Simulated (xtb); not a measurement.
xtb input:

```bash
xtb mol.xyz --gfn 2 --ohess tight --chrg 1 --uhf 1
```
mol.xyz:
```
4

Ga     0.00554482    -0.00046118    -0.01350065
F     -1.43547902    -0.87881882    -0.02227519
F      0.02135148     1.57526895    -0.64333476
F      1.47340510    -0.70149093     0.63695411
```

Task: What final total energy does it print?

Result: -14.84328 Eh (GFN2-xTB).
